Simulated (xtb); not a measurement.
xtb input (GFN2-xTB):

```bash
xtb mol.xyz --gfn 2 --sp --chrg -1 --uhf 0
```
mol.xyz:
```
3

Si    -0.07963591    -0.12208754     0.36432648
O      1.34571780    -0.55284788     0.02732197
F     -1.07231551     0.68133429    -0.59101628
```

Output:

```
           -------------------------------------------------
          |                Calculation Setup                |
           -------------------------------------------------

           -------------------------------------------------
          |                 G F N 2 - x T B                 |
           -------------------------------------------------

        Reference                      10.1021/acs.jctc.8b01176
      * Hamiltonian:
        H0-scaling (s, p, d)           1.850000    2.230000    2.230000
        zeta-weighting                 0.500000
      * Dispersion:
        s8                             2.700000
        a1                             0.520000
        a2                             5.000000
        s9                             5.000000
      * Repulsion:
        kExp                           1.500000    1.000000
        rExp                           1.000000
      * Coulomb:
        alpha                          2.000000
        third order                    shell-resolved
        anisotropic                    true
        a3                             3.000000
        a5                             4.000000
        cn-shift                       1.200000
        cn-exp                         4.000000
        max-rad                        5.000000

          ...................................................
          :                      SETUP                      :
          :.................................................:
          :  # basis functions                  18          :
          :  # atomic orbitals                  17          :
          :  # shells                            7          :
          :  # electrons                        18          :
          :  max. iterations                   250          :
          :  Hamiltonian                  GFN2-xTB          :
          :  restarted?                      false          :
          :  GBSA solvation                  false          :
          :  PC potential                    false          :
          :  electronic temp.          300.0000000     K    :
          :  accuracy                    1.0000000          :
          :  -> integral cutoff          0.2500000E+02      :
          :  -> integral neglect         0.1000000E-07      :
          :  -> SCF convergence          0.1000000E-05 Eh   :
          :  -> wf. convergence          0.1000000E-03 e    :
          :  Broyden damping             0.4000000          :
          :  net charge                         -1          :
          :  unpaired electrons                  0          :
          ...................................................

 iter      E             dE          RMSdq      gap      omega  full diag
   1    -10.7680366 -0.107680E+02  0.164E+01    2.45       0.0  T
   2    -10.7905356 -0.224991E-01  0.115E+01    2.58       1.0  T
   3    -10.7907911 -0.255447E-03  0.503E+00    2.63       1.0  T
   4    -10.7929391 -0.214800E-02  0.110E+00    2.76       1.0  T
   5    -10.7936604 -0.721351E-03  0.753E-01    2.77       1.0  T
   6    -10.7936886 -0.281762E-04  0.263E-01    2.80       1.0  T
   7    -10.7937104 -0.217972E-04  0.483E-02    2.81       1.2  T
   8    -10.7937117 -0.126467E-05  0.991E-03    2.81       5.8  T
   9    -10.7937117 -0.457194E-07  0.552E-03    2.81      10.5  T
  10    -10.7937117 -0.232972E-07  0.402E-04    2.81     143.5  T
  11    -10.7937117 -0.298144E-10  0.123E-04    2.81     470.1  T

   *** convergence criteria satisfied after 11 iterations ***

         #    Occupation            Energy/Eh            Energy/eV
      -------------------------------------------------------------
         1        2.0000           -0.5499225             -14.9642
       ...           ...                  ...                  ...
         3        2.0000           -0.2878215              -7.8320
         4        2.0000           -0.2438691              -6.6360
         5        2.0000           -0.2437171              -6.6319
         6        2.0000           -0.1978509              -5.3838
         7        2.0000           -0.1429666              -3.8903
         8        2.0000           -0.1416616              -3.8548
         9        2.0000           -0.0238807              -0.6498 (HOMO)
        10                          0.0792358               2.1561 (LUMO)
        11                          0.2006373               5.4596
        12                          0.2366086               6.4384
        13                          0.2772691               7.5449
        14                          0.3304469               8.9919
       ...                                ...                  ...
        17                          1.2316296              33.5143
      -------------------------------------------------------------
                  HL-Gap            0.1031165 Eh            2.8059 eV
             Fermi-level            0.0276776 Eh            0.7531 eV

 SCC (total)                   0 d,  0 h,  0 min,  0.002 sec
 SCC setup                      ...        0 min,  0.000 sec (  3.669%)
 Dispersion                     ...        0 min,  0.000 sec (  1.383%)
 classical contributions        ...        0 min,  0.000 sec (  0.630%)
 integral evaluation            ...        0 min,  0.000 sec ( 16.764%)
 iterations                     ...        0 min,  0.001 sec ( 55.856%)
 molecular gradient             ...        0 min,  0.000 sec ( 18.062%)
 printout                       ...        0 min,  0.000 sec (  3.210%)

         :::::::::::::::::::::::::::::::::::::::::::::::::::::
         ::                     SUMMARY                     ::
         :::::::::::::::::::::::::::::::::::::::::::::::::::::
         :: total energy             -10.749621561627 Eh    ::
         :: gradient norm              0.128121566370 Eh/a0 ::
         :: HOMO-LUMO gap              2.805942236679 eV    ::
         ::.................................................::
         :: SCC energy               -10.793711749117 Eh    ::
         :: -> isotropic ES            0.221997478744 Eh    ::
         :: -> anisotropic ES         -0.001513656199 Eh    ::
         :: -> anisotropic XC         -0.013426647490 Eh    ::
         :: -> dispersion             -0.001222754534 Eh    ::
         :: repulsion energy           0.044090187490 Eh    ::
         :: add. restraining           0.000000000000 Eh    ::
         :: total charge              -1.000000000000 e     ::
         :::::::::::::::::::::::::::::::::::::::::::::::::::::

           -------------------------------------------------
          |                Property Printout                |
           -------------------------------------------------

    * Orbital Energies and Occupations

         #    Occupation            Energy/Eh            Energy/eV
      -------------------------------------------------------------
         1        2.0000           -0.5499225             -14.9642
         2        2.0000           -0.3887256             -10.5778
         3        2.0000           -0.2878215              -7.8320
         4        2.0000           -0.2438691              -6.6360
         5        2.0000           -0.2437171              -6.6319
         6        2.0000           -0.1978509              -5.3838
         7        2.0000           -0.1429666              -3.8903
         8        2.0000           -0.1416616              -3.8548
         9        2.0000           -0.0238807              -0.6498 (HOMO)
        10                          0.0792358               2.1561 (LUMO)
        11                          0.2006373               5.4596
        12                          0.2366086               6.4384
        13                          0.2772691               7.5449
Note: The following floating-point exceptions are signalling: IEEE_DENORMAL
normal termination of xtb
        14                          0.3304469               8.9919
        15                          0.4043443              11.0028
        16                          1.1316515              30.7938
        17                          1.2316296              33.5143
      -------------------------------------------------------------
                  HL-Gap            0.1031165 Eh            2.8059 eV
             Fermi-level            0.0276776 Eh            0.7531 eV

     #   Z          covCN         q      C6AA      α(0)
     1  14 Si       1.476     0.163   203.770    30.486
     2   8 O        0.771    -0.706    28.930     7.209
     3   9 F        0.705    -0.457    14.280     4.462

 Mol. C6AA /au·bohr⁶  :        517.527653
 Mol. C8AA /au·bohr⁸  :      24620.332312
 Mol. α(0) /au        :         42.157155

Wiberg/Mayer (AO) data.
largest (>0.10) Wiberg bond orders for each atom

 ---------------------------------------------------------------------------
     #   Z sym  total        # sym  WBO       # sym  WBO       # sym  WBO
 ---------------------------------------------------------------------------
     1  14 Si   2.789 --     2 O    1.909     3 F    0.880
     2   8 O    1.951 --     1 Si   1.909
     3   9 F    0.922 --     1 Si   0.880
 ---------------------------------------------------------------------------

Topologies differ in total number of bonds
Writing topology from bond orders to xtbtopo.mol

molecular dipole:
                 x           y           z       tot (Debye)
 q only:       -0.893       0.111       0.587
   full:       -0.706       0.535      -0.593       2.709
molecular quadrupole (traceless):
                xx          xy          yy          xz          yz          zz
 q only:       -5.433       4.612       1.947      -1.717       1.005       3.485
  q+dip:       -4.671       4.747       2.680      -1.569       2.108       1.991
   full:       -5.909       5.504       4.720       0.327       2.800       1.189

           -------------------------------------------------
          | TOTAL ENERGY              -10.749621561627 Eh   |
          | GRADIENT NORM               0.128121566370 Eh/α |
          | HOMO-LUMO GAP               2.805942236679 eV   |
           -------------------------------------------------

------------------------------------------------------------------------
------------------------------------------------------------------------
 total:
 SCF:
```
